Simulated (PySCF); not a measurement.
Input for PySCF:
```python
from pyscf import gto, scf, dft

mol = gto.Mole()
mol.atom = '''
    C     1.172354   -0.517596    0.062932
    Si   -0.455208    0.165753   -0.022653
    H     2.032849    0.156270    0.055806
    H    -1.166283    1.456562   -0.110250
    H    -1.527777   -0.827802   -0.005999
'''
mol.basis = '3-21g'
mol.charge = 0
mol.spin = 1
mol.verbose = 4
mol.build()

mf = dft.UKS(mol)
mf.xc = 'pbe0'
mf.kernel()
```

### Question
Predict the Mulliken (on the basis functions themselves) charges in atom order from PBE0/3-21G (PySCF).

### Answer
C1 -0.63, Si2 0.65, H3 0.20, H4 -0.12, H5 -0.10

### Question
What is the computed dipole moment (PBE0/3-21G)?

### Answer
2.37 D

### Question
Estimate the nuclear repulsion energy for this geometry.

### Answer
43.8470 Eh

The nuclear repulsion energy follows from the geometry alone. The charges and dipole moment belong to the doublet solution on which the SCF converged from its default guess. It isn't the lowest one: the SCF passed through a slightly lower energy on its way, so the ground state's charges and dipole moment may differ.
